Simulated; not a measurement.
Kinetic energies: the exact non-interacting value of the Kohn-Sham orbitals and orbital-free approximations, as 100 (|E| - |E exact|)/|E exact|, negative where the magnitude is too small. Species: Mn [Ar] 3d5 4s2; Au+ [Xe] 4f14 5d10; Mn7+ [Ar]. Calculated with a radial shooting solver on a logarithmic mesh with Libxc functionals: non-relativistic Kohn-Sham, LDA (Slater exchange, Perdew-Wang correlation), spin-polarised, spherical densities, point nucleus. Every spin shell is full or empty, so the densities are truly spherical. Functionals are evaluated on that one density, not self-consistently.

\begin{tabular}{lrrr}
functional & Mn & Au+ & Mn7+ \\ \hline
exact (hartree) & 1147.21 & 17854.4 & 1132.71 \\
Thomas-Fermi & -6.64 & -4.65 & -6.81 \\
von Weizsacker & -47.37 & -64.47 & -46.28 \\
TF + vW & +45.99 & +30.88 & +46.91 \\
TF + vW/5 & +3.89 & +2.46 & +3.94 \\
LC94 & -0.04 & +0.01 & -0.10 \\
APBEK & +0.07 & +0.03 & 0.00 \\
revAPBEK & +0.34 & +0.17 & +0.29 \\
Perdew 92 & -0.78 & -0.69 & -0.83 \\
Thakkar & -0.41 & -0.79 & -0.45 \\
Pearson & -1.35 & -0.85 & -1.46 \\
LKT & +25.35 & +15.96 & +26.00 \\
PG1 & +20.20 & +12.44 & +20.77 \\
DePristo-Kress & -0.11 & -0.21 & -0.15 \\
Ernzerhof & -0.35 & -0.49 & -0.34 \\
\end{tabular}

Cost: 3 timed runs behind this took 0.18 to 0.42 s of wall time each, on one thread (processor not recorded).
